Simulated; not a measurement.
Reactions of C2H7BClN (`CB(Cl)CN`).

Computed with an electronic-structure code on PBE0-D4/def2-TZVP structures; ΔE is electronic, products minus reactants. CCSD(T)/CBS is the MP2 limit (def2-TZVPP, def2-QZVPP) plus CCSD(T) − MP2 in def2-TZVPP, frozen cores. This one scheme is used for every species. DFT in def2-TZVPP. Elements past krypton have def2 core potentials. For Br, Se, Sn outer-core shells are correlated without core-valence functions, which leaves a few kJ/mol of doubt a bond. Scalar relativity is left out up to krypton. Each species was taken in one conformer, which may not be the lowest.

| reaction | MP2/CBS(def2) (eV) | B2PLYP (eV) |
| --- | --- | --- |
| `CB(Cl)CN` + `N=CS` → `NC/N=C/S` + `CBCl` | 0.46 | 0.41 |
| `CB(Cl)CN` + HBr → `CB(Cl)CBr` + NH₃ | -0.41 | -0.32 |
| `CB(Cl)CN` + H₂Se → `CB(Cl)[SeH]` + CH₃NH₂ | -0.77 | -0.70 |
| `CB(Cl)CN` + HBr → `CB(Cl)Br` + CH₃NH₂ | -0.83 | -0.78 |
| `CB(Cl)CN` + `F[SiH2]N[SiH3]` → `CN([SiH3])[SiH2]F` + `NCBCl` | 1.01 | 0.98 |
| `CB(Cl)CN` + `BO` → `BOCN` + `CBCl` | 0.64 | 0.49 |
| `CB(Cl)CN` + `BC` → `BCB(C)Cl` + CH₃NH₂ | -0.17 | -0.15 |
| `CB(Cl)CN` + `O=C=[N][SnH3]` → `[CH3][SnH2][N]=C=O` + `NCBCl` | 0.11 | 0.18 |

(1) Give the CCSD(T)/CBS values in the same order. (Best estimate.)

Largest T1 diagnostic: 0.016, for `O=C=[N][SnH3]`.

## Answers

(1) The program gave: 0.46, -0.35, -0.71, -0.76, 0.98, 0.58, -0.16, 0.14 eV.

Wall-clock times of runs on species here (2 to 13 atoms): PBE0-D4/def2-TZVPP single point (20 runs), 0.46 to 4.9 s each on 2 to 4 threads; PBE0-D4/def2-TZVP vibrational analysis (16 runs), 3.5 s to 3.4 min each on 2 to 4 threads, plus one NVIDIA H100 GPU for 2 of the runs. They ran on various AMD EPYC, Arm Neoverse and Intel Xeon processors (where recorded). Some hosts and some GPUs were shared, so the times are rough. The program was a development build.
